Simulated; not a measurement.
The numbers below are computed, except where a source is named.
The mean radii <r> (bohr) of the occupied orbitals of an atom or ion are listed with their occupations. Code: a radial shooting solver on a logarithmic mesh with Libxc functionals. Model: scalar-relativistic Kohn-Sham, LB94 model potential, spin-polarised, spherical densities, finite nucleus; Fermi nuclear charge, rms radius of each element as measured or else 0.836 A^(1/3) + 0.57 fm.

| orbital | occ. | <r> |
|---|---|---|
| 1s down | 1 | 0.01299 |
| 1s up | 1 | 0.01299 |
| 2s up | 1 | 0.05434 |
| 2s down | 1 | 0.05433 |
| 2p up | 3 | 0.05100 |
| 2p down | 3 | 0.05099 |
| 3s up | 1 | 0.1373 |
| 3s down | 1 | 0.1373 |
| 3p up | 3 | 0.1408 |
| 3p down | 3 | 0.1408 |
| 3d up | 5 | 0.1270 |
| 3d down | 3 | 0.1270 |

Name the element and its charge. Open shells, if any, are filled with parallel spins first.

Answer. Z = 95, americium, charge +69: Am69+ in [Ar] 3d8. The 1s radius gives Z: for a bare nucleus <r> = (2 gamma + 1)/(2Z) with gamma = sqrt(1 - (Z/c)^2), 0.01285 bohr for Z = 95, and screening makes it slightly larger (0.01299 here). The occupations add up to 26, and the charge is Z minus that.

The run behind this needed 0.19 s on one thread (processor not recorded).
